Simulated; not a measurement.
PBE against PBE0 for W(O)F4. Each level is taken at its own relaxed geometries (where no basis is named, def2-TZVP with def2 ECPs; DFT functionals carry a dispersion term only where D3 is named).

The structure compared is the lowest at PBE0 among those that both levels reach and that pass the checks made (modes over 15 cm⁻¹, clear bonding, no singlet with degenerate open orbitals and, where defined, T1 under 0.022 for singlets or 0.03 for open shells and <S²> within 0.1 of the pure value). It is a trigonal bipyramid with O and one F on the axis, not the square pyramid (C4v, O at the apex, four equal W–F bonds) known for gas-phase WOF4; the table refers to this trigonal-bipyramidal form. Its geometry at PBE0:

```xyz
6

W      0.0733    -0.0419     0.0679
O      1.2220    -0.6973     1.1312
F     -1.2244     0.6994    -1.1335
F      0.0828     1.6084     0.8469
F      1.0791    -0.3330    -1.4267
F     -1.2329    -1.2355     0.5144
```
Charge 0, spin multiplicity 1.

```
quantity                                                PBE  r2SCAN  B3LYP (VWN5)   PBE0  PBE − PBE0
----------------------------------------------------  -----  ------  ------------  -----  ----------
shortest F–W bond of the singlet (Å)                  1.846   1.832         1.838  1.825      +0.021
longest F–W bond of the singlet (Å)                   1.939   1.924         1.929  1.918      +0.021
mean O–W bond of the singlet (Å)                      1.723   1.710         1.708  1.697      +0.026
highest mode of the singlet (cm⁻¹)                      987    1027          1032   1060         -72
harmonic zero-point energy of the singlet (kcal/mol)   7.43    7.70          7.68   7.83       -0.40
```

From some starts the two end differently, for example:
- multiplicity 3: PBE gives same bonds, five-coordinate with largest angles of 156° and 128°, trans F/F (C2 minimum); PBE0 gives same bonds, distorted trigonal bipyramidal, trans F/F (C2v minimum, after following an imaginary mode, +67.4 kcal/mol above the structure compared).

Open shells are unrestricted. Singlets are unrestricted at PBE, r2SCAN, B3LYP (VWN5), PBE0. Only some starts were tried; other isomers or loose complexes may lie lower. Multiplicity 5 is left out (unconverged or unlike at the two levels, or too high above the lowest end found). Modes are matched by rank, not by symmetry. The multiplicity alone is fixed; the levels may sit in different spatial states. 

PBE0 is itself an approximate functional, so these are differences between two approximations. Differences are taken before rounding.
Like structures have the same bonds, angles within 12° and torsions within 30°; open shells and d-metal species must also agree within 0.045 Å and 12 % in the top mode, and such a diatomic may not be both longer by over 0.015 Å and stiffer by over 3 % at one level, to screen out the grossest mismatches of electronic state.
Spin–orbit coupling is left out, which matters for heavy atoms.
Bonds are judged by distance (1.2 times the sum of covalent radii, 1.32 for bridging hydrogen, 1.5 where pieces are held stiffly; atoms across a flat four-ring of two O, N, S or halogen bridges, and doubly bridged s-block atoms, are not joined).
